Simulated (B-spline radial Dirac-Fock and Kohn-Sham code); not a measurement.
## Electron momentum distribution of Md⁴⁵⁺: Compton profiles

System: Md⁴⁵⁺, [Kr] 4d10 4f10.

The run's input, task.json:

```json
{"items": [{
  "Z": 101,
  "q": 45,
  "cfg": [[1, 0, 2], [2, 0, 2], [2, 1, 6], [3, 0, 2], [3, 1, 6], [3, 2, 10], [4, 0, 2], [4, 1, 6], [4, 2, 10], [4, 3, 10]],
  "A": 258,
  "rrms": 5.8921,
  "do": ["scatter"],
  "s": [0.0, 0.05, 0.1, 0.15, 0.2, 0.25, 0.3, 0.35, 0.4, 0.45, 0.5, 0.6, 0.7, 0.8, 0.9, 1.0, 1.1, 1.2, 1.4, 1.6, 1.8, 2.0, 2.5, 3.0, 3.5, 4.0, 5.0, 6.0],
  "pz": [0, 0.1, 0.15, 0.21, 0.31, 0.45, 0.66, 0.97, 1.4, 2.1, 3.0, 4.4, 6.4, 9.3, 14.0, 20.0, 29.0, 42.0, 62.0, 90.0, 130.0],
  "hv_scatter": [2000, 5000, 8047.8, 17479.3, 30000, 100000, 200000, 1000000]
}]}
```

Run with: `python xray_run.py task.json out`

These are calculated numbers from a radial B-spline solver; the model is the impulse approximation on Dirac-Fock densities. pz is in atomic units of momentum; subshell profiles are per electron, for a selection of subshells; open shells are spread over both j values by their weights.

```tsv
pz	J total	J 1s1/2	J 4s1/2	J 4f5/2	J 4f7/2
0	2.069	0.00635	0.0942	0.0365	0.0370
0.66	2.064	0.00635	0.0922	0.0365	0.0370
0.97	2.059	0.00635	0.0899	0.0365	0.0370
1.4	2.048	0.00635	0.0855	0.0365	0.0370
2.1	2.020	0.00635	0.0758	0.0365	0.0370
3	1.967	0.00634	0.0606	0.0365	0.0370
4.4	1.840	0.00633	0.0375	0.0363	0.0368
6.4	1.577	0.00630	0.0169	0.0352	0.0356
9.3	1.140	0.00624	0.0109	0.0294	0.0294
14	0.6405	0.00610	0.00774	0.0147	0.0144
20	0.3439	0.00585	0.00176	0.00416	0.00394
29	0.1577	0.00537	0.00108	0.000553	0.000502
42	0.06359	0.00454	0.000377	3.89e-05	3.31e-05
62	0.02221	0.00325	4.13e-05	1.41e-06	1.08e-06
90	0.008118	0.00190	3.20e-05	< 1e-6	< 1e-6
130	0.002933	0.000876	1.74e-05	< 1e-6	< 1e-6
```

J(0) = 2.069. The 4d5/2 subshell gives the largest part, 14 %.

Mean momentum ⟨p⟩ by subshell (a.u.): 1s1/2 135, 2s1/2 47.9, 2p1/2 61.5, 2p3/2 46.2, 3s1/2 23.3, 3p1/2 27.7, 3p3/2 23.1, 3d3/2 27.8, 3d5/2 26.5, 4s1/2 13.0, 4p1/2 14.6, 4p3/2 12.9, 4d3/2 14.6, 4d5/2 14.1, 4f5/2 15.8, 4f7/2 15.6.
